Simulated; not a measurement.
Task: The mean radii <r> (bohr) of the occupied orbitals of an atom or ion are listed with their occupations. Calculated with a radial shooting solver on a logarithmic mesh with Libxc functionals: scalar-relativistic Kohn-Sham, r2SCAN, spin-polarised, spherical densities, finite nucleus; meta-GGA in the generalised Kohn-Sham scheme; Fermi nuclear charge, rms radius of each element as measured or else 0.836 A^(1/3) + 0.57 fm.

orbital  occ.      <r>
1s down     1  0.01181
1s up       1  0.01181
2s up       1  0.04949
2s down     1  0.04949
2p up       3  0.04751
2p down     3  0.04751
3s up       1   0.1280
3s down     1   0.1280
3p up       3   0.1345
3p down     3   0.1345
3d up       5   0.1232
3d down     5   0.1231
4s up       1   0.2746
4s down     1   0.2747
4p up       3   0.2999
4p down     3   0.2999
4d up       5   0.3100
4d down     5   0.3100
4f up       7   0.2996
4f down     7   0.2996
5s up       1   0.5582
5s down     1   0.5579
5p up       3   0.6333
5p down     3   0.6330
5d up       5   0.7301
5d down     5   0.7299
6s up       1    1.232
6s down     1    1.235
6p up       3    1.580
6p down     3    1.587
5f up       7    1.081
5f down     6    1.091
7s up       1    3.851
7s down     1    3.873

Name the element and its charge. Open shells, if any, are filled with parallel spins first.

Result: Z = 101, mendelevium, charge 0: Md in [Rn] 5f13 7s2. The 1s radius gives Z: for a bare nucleus <r> = (2 gamma + 1)/(2Z) with gamma = sqrt(1 - (Z/c)^2), 0.01164 bohr for Z = 101, and screening makes it slightly larger (0.01181 here). The occupations add up to 101, and the charge is Z minus that.

Cost: the run behind this needed 0.42 s on one thread (processor not recorded).
